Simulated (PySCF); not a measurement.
ClGeH5OSi, SMILES Cl[SiH2][O][GeH3]. Heavy atoms are numbered as in [SiH2:1]([Cl:2])[O:3][GeH3:4]. Hydrogens are named by the atom that carries them.

Geometry optimised at PBE0-D3(BJ)/def2-SVP. This is a generated structure with no PubChem entry under its InChIKey; it may be hypothetical. The values are those of a single conformer.

These are B3LYP/def2-TZVP run with PySCF values and carry that method's errors.

Atomic charges (e), one atom of each kind:

```json
[
 {"atom": "Si1 (SiH2)", "Mulliken": "0.54", "meta-Löwdin": "0.94"},
 {"atom": "Cl2", "Mulliken": "-0.27", "meta-Löwdin": "[?]"},
 {"atom": "O3", "Mulliken": "-0.47", "meta-Löwdin": "[?]"},
 {"atom": "Ge4 (GeH3)", "Mulliken": "0.34", "meta-Löwdin": "0.64"},
 {"atom": "H on Si1", "Mulliken": "-0.05", "meta-Löwdin": "-0.12"},
 {"atom": "H on Ge4", "Mulliken": "-0.01", "meta-Löwdin": "[?]"}
]
```

Q: Complete the blanks. (Estimate from the structure and the level; the computed values follow.)

A: 
- Cl2, meta-Löwdin: -0.33
- O3, meta-Löwdin: -0.81
- H on Ge4, meta-Löwdin: -0.07
